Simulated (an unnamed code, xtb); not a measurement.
## CH3BFI: which of two structures lies lower

Structure a: a singlet given by its coordinates. Structure b: `CB(F)I`, a singlet. Both are isolated molecules in the gas phase, relaxed with BLYP-D3(BJ)/def2-SVP.

a (Å):

| atom | x (Å) | y (Å) | z (Å) |
| --- | --- | --- | --- |
| C | -1.5730 | 1.0871 | -0.0477 |
| B | -2.9883 | 1.2588 | 0.6093 |
| F | -3.2204 | 0.7338 | 1.8180 |
| I | -2.0841 | -0.6594 | -1.3521 |
| H | -3.8965 | 1.8527 | 0.0662 |
| H | -0.7478 | 0.7422 | 0.5989 |
| H | -1.2478 | 1.8691 | -0.7536 |

Close contacts (Å): C1–B2 1.57, C1–I4 2.24, B2–F3 1.34, B2–I4 2.89, C1–H6 1.10, C1–H7 1.10, B2–H5 1.21.

b (Å):

```xyz
7

C    -2.2816    1.4491    0.7516
B    -2.0585    0.5576   -0.5158
F    -0.9638    0.6534   -1.2644
I    -3.5649   -0.8741   -1.1880
H    -2.9210    2.3124    0.4581
H    -1.3284    1.8582    1.1431
H    -2.8248    0.9196    1.5573
```

Task: Estimate E(b) − E(a) at the level CCSD(T)/def2-TZVP.

Result: Calculated at CCSD(T)/def2-TZVP: E(b) − E(a) = −109.5 kJ/mol, so structure b lies lower.

How the difference moves with the method:

```json
{"level": "GFN2-xTB", "geometry": "GFN2-xTB", "E(b) − E(a) (kJ/mol)": "−102.4", "departure from the last row (kJ/mol)": "+7.1", "job, with rough time for the two": "optimisation"}
{"level": "HF/STO-3G", "geometry": "GFN2-xTB", "E(b) − E(a) (kJ/mol)": "−119.3", "departure from the last row (kJ/mol)": "−9.8", "job, with rough time for the two": "single point, 0.7 s"}
{"level": "r2SCAN-D4/def2-SVP", "geometry": "GFN2-xTB", "E(b) − E(a) (kJ/mol)": "−124.6", "departure from the last row (kJ/mol)": "−15.1", "job, with rough time for the two": "single point, 2.7 s"}
{"level": "BLYP-D3(BJ)/def2-SVP", "geometry": "BLYP-D3(BJ)/def2-SVP", "E(b) − E(a) (kJ/mol)": "−109.2", "departure from the last row (kJ/mol)": "+0.3", "job, with rough time for the two": "optimisation, 48 s"}
{"level": "HF/def2-TZVP", "geometry": "BLYP-D3(BJ)/def2-SVP", "E(b) − E(a) (kJ/mol)": "−111.2", "departure from the last row (kJ/mol)": "−1.7", "job, with rough time for the two": "part of the CCSD(T) run"}
{"level": "MP2/def2-TZVP", "geometry": "BLYP-D3(BJ)/def2-SVP", "E(b) − E(a) (kJ/mol)": "−115.3", "departure from the last row (kJ/mol)": "−5.8", "job, with rough time for the two": "part of the CCSD(T) run"}
{"level": "CCSD(T)/def2-TZVP", "geometry": "BLYP-D3(BJ)/def2-SVP", "E(b) − E(a) (kJ/mol)": "−109.5", "departure from the last row (kJ/mol)": "", "job, with rough time for the two": "single point, 2.4 min"}
```

None of the levels shown reverses the order. The largest departure from CCSD(T)/def2-TZVP is that of r2SCAN-D4/def2-SVP, 15.1 kJ/mol.

With harmonic frequencies from BLYP-D3(BJ)/def2-SVP (ideal gas, rigid rotor, one conformer each, 298.15 K, 1 atm): on the last row, ΔE + ΔZPE = −107.9 kJ/mol. A mode under 50 cm⁻¹ makes harmonic enthalpies and free energies unreliable, so none is given.

The correlated steps freeze 7 core orbitals; the filled d shell of I is correlated, in a basis made for valence electrons. Atoms past krypton carry core potentials in the def2 sets, other sets are all-electron and non-relativistic, and no spin–orbit term is included. Programs: unnamed code, xtb 6.7.1; the last row on 2 threads of Arm Neoverse V1 on a shared host.
